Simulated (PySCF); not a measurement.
**Static response to an electric field**

Compound: 1,2-benzisothiazole, C7H5NS.
Structure used (GFN2-xTB), in Å, numbered top down from 1:
```
atom  x, y, z in Å
C1    -1.5948   -0.8286    0.0231
C2    -1.8393    0.5394   -0.1388
C3    -0.8058    1.4485   -0.1965
C4     0.4914    0.9650   -0.0883
S5     2.0050    1.8183   -0.1190
N6     2.8960    0.4503    0.0707
C7     2.1617   -0.6136    0.1577
C8     0.7543   -0.4120    0.0756
C9    -0.3126   -1.3127    0.1305
H10   -2.4318   -1.5096    0.0637
H11   -2.8587    0.8860   -0.2195
H12   -0.9907    2.5040   -0.3214
H13    2.6437   -1.5682    0.2844
H14   -0.1191   -2.3673    0.2555
```

Level: PBE0/def2-SVPD (PySCF), static field, nuclei fixed, core orbitals frozen in the response. The polarisability tensor in these axes (au):

```
x   133.61   9.80   2.10
y     9.80 112.97  -5.71
z     2.10  -5.71  58.54
```

Give the principal values, the mean and the anisotropy Δα = √{½[(α1 − α2)² + (α2 − α3)² + (α1 − α3)²]}.

Principal values 57.82, 109.78 and 137.52 au; mean 101.71 au = 15.07 Å³ = 16.77 × 10⁻⁴⁰ C²·m²/J; Δα = 70.08 au (69 % of the mean).

What is the dipole moment, and where does it point?

(-2.59, -0.87, -0.01) D, 2.73 D in size, pointing from the negative to the positive side. Measured along this direction, the outermost atoms are N6 at the negative end and H10 at the positive end.

How large is μ²/3kT at 500 K beside α?

In Gaussian units μ²/3kT = 36.08 Å³ against 15.07 Å³, a ratio of 2.39; the Debye molar polarisation (4π/3)N_A(α + μ²/3kT) is 129.0 cm³/mol, leaving out the vibrational part.

What are the principal values of the traceless quadrupole moment, Θ = ½Σq(3rr − r²1), about the centre of nuclear charge?

-6.76, -3.73, 10.49 D·Å. The values depend on the origin, since the dipole doesn't vanish. The electronic extent ⟨r²⟩ about the same centre is 1171 bohr², a root-mean-square distance of 2.16 Å for the 70 electrons.

Rayleigh depolarisation ratio (linearly polarised light, static tensor)?

ρ = 3Δα²/(45ᾱ² + 4Δα²) = 14732.8/(465488 + 19643.7) = 0.0304.

Give the principal axes and the span of the nuclei along them.

Largest value along (0.93, 0.37, 0.00), where the nuclei span 5.67 Å; middle along (-0.37, 0.92, -0.12), 5.17 Å; least along (-0.04, 0.11, 0.99), 0.00 Å. The response follows the extents in order.

Isolated species at its GFN2-xTB geometry, gas phase.

The TDDFT PBE0/def2-SVPD run behind this (14 atoms in its input) took 46 s on one thread (processor not recorded).
